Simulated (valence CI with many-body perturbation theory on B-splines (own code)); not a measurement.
Results of a calculation; reference values are marked as such.
## Db XLII in three bases

Method: valence CI with perturbative core correlation (CI+MBPT): four valence electrons over a frozen Dirac-Fock core [Kr] 4d10 4f14, a basis of 9 s, 9 p, 8 d, 6 f, 3 g, 1 h functions for each j, with the one-electron correlation potential Σ1 (screened to all orders), the two-electron term Σ2, the three-electron term Σ3, Breit, model QED; selected single and double excitations, second order for the rest, scaled by the run's own slope (own B-spline code, finite nucleus).

The last digits are not significant, and no measured levels were compared; by estimate large intervals hold to a few tenths of a per cent, small ones and those within an open d or f shell to about a per cent. The list stops below the first excitations out of the core. The start configuration was taken from a lighter ion of the sequence.

The reference run has the lowest level (5s^2 5p1/2^2) J=0 and an ionisation energy of 1735.18 eV. Its largest variational space holds 14865 state functions.

Levels are named by their leading jj configuration (3d3/2^4 stands for four electrons in 3d with j = 3/2), which in mixed levels can hold well under half, so a name can repeat and another be missing.

Changed runs:
A. basis 6 s, 6 p, 5 d, 3 f, 1 g
B. basis 5 s, 5 p, 4 d, 2 f

Excitation energies of the reference run in cm⁻¹, and shifts in cm⁻¹:

| Level | Reference | A | B |
| --- | --- | --- | --- |
| (5s^2 5p1/2 5p3/2) J=1 | 1369730 | -197 | -451 |
| (5s^2 5p1/2 5p3/2) J=2 | 1395660 | -93 | -82 |
| (5s 5p1/2^2 5p3/2) J=2 | 2141080 | -205 | -356 |
| (5s 5p1/2^2 5p3/2) J=1 | 2227860 | -45 | +110 |
| Ionisation energy (eV) | 1735.18 | -0.06 | -0.15 |

Cost: 3 timed runs behind this needed 1.7 to 2.7 min of wall time each, on one thread of Intel Xeon Platinum 8259CL (Skylake/Cascade Lake). The hosts were shared with other jobs, which can slow a run.
